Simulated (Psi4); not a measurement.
Here is a job for Psi4.
```
memory 2 GB

molecule mol {
0 3
  Cl   -0.000000   -0.000000   -1.220093
  Cl    0.000000    0.000000    1.220093
}

set basis aug-cc-pvdz
set reference uhf
set freeze_core true
set mp2_type conv
set scf_type pk
set puream true
set d_convergence 1e-8

energy('ccsd(t)')
print_variables()
```

Q: What is the computed number of basis functions (Psi4 with CCSD(T)/aug-cc-pVDZ)?

A: 54

Q: Give the SCF-reference <S^2> at the level CCSD(T)/aug-cc-pVDZ.

A: 2.041

Q: What MP2 correlation energy does CCSD(T)/aug-cc-pVDZ give?

A: -0.2948 Eh

Q: What total energy does CCSD(T)/aug-cc-pVDZ give?

A: -919.2313 Eh

Q: Give the nuclear repulsion energy at the level CCSD(T)/aug-cc-pVDZ.

A: 62.6724 Eh

These values belong to the state on which the SCF converged, which isn't shown to be the lowest.
